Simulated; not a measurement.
Species: the einsteinium ion Es3+. Configuration: [Xe] 4f14 5d10 5f10 6s1.5 6p6 7p0.5 (fractional occupations, a model configuration). Calculated with a radial shooting solver on a logarithmic mesh with Libxc functionals: Dirac Kohn-Sham, PBEsol, spin-unpolarised, spherical densities, finite nucleus; open shells fill j = l - 1/2 first; Fermi nuclear charge, rms radius 5.85 fm (estimated from 0.836 A^(1/3) + 0.57 fm).

Radial electron density D(r) = 4 pi r^2 rho(r):

```
   r/bohr * D(r) (the largest magnitude, 195, reaches the edge; | marks zero)
0.0009537 |        *
 0.001119 |          *
 0.001303 |            *
 0.001529 |               *
 0.001794 |                  *
 0.002106 |                     *
 0.002451 |                         *
 0.002876 |                            *
 0.003376 |                                *
  0.00393 |                                    *
 0.004611 |                                       *
 0.005412 |                                          *
 0.006351 |                                            *
 0.007393 |                                            *
 0.008676 |                                            *
  0.01018 |                                           *
  0.01195 |                                         *
  0.01391 |                                       *
  0.01632 |                                      *
  0.01915 |                                       *
  0.02248 |                                           *
  0.02617 |                                               *
  0.03071 |                                                   *
  0.03604 |                                                      *
  0.04195 |                                                     *
  0.04923 |                                                  *
  0.05777 |                                              *
   0.0678 |                                            *
  0.07893 |                                              *
  0.09262 |                                                   *
   0.1087 |                                                     *
   0.1276 |                                                 *
   0.1485 |                                         *
   0.1743 |                                   *
   0.2045 |                                   *
   0.2381 |                                       *
   0.2794 |                                       *
   0.3278 |                                *
   0.3847 |                      *
   0.4479 |               *
   0.5256 |             *
   0.6168 |             *
   0.7238 |           *
   0.8427 |         *
   0.9889 |      *
     1.16 |    *
    1.362 |   *
    1.585 |  *
     1.86 | *
    2.183 |*
    2.542 *
    2.983 *
      3.5 *
    4.107 *
    4.782 *
    5.611 *
    6.585 *
    7.728 *
```

D(r) has 4 maxima, at r = 0.00763, 0.0378, 0.106, 0.258 bohr, and minima at 0.0162, 0.0662, 0.186 bohr, inside which lie 2.11, 10.76, 30.19 electrons.

Time and hardware: the calculation behind this took 0.23 s on one thread (processor not recorded).
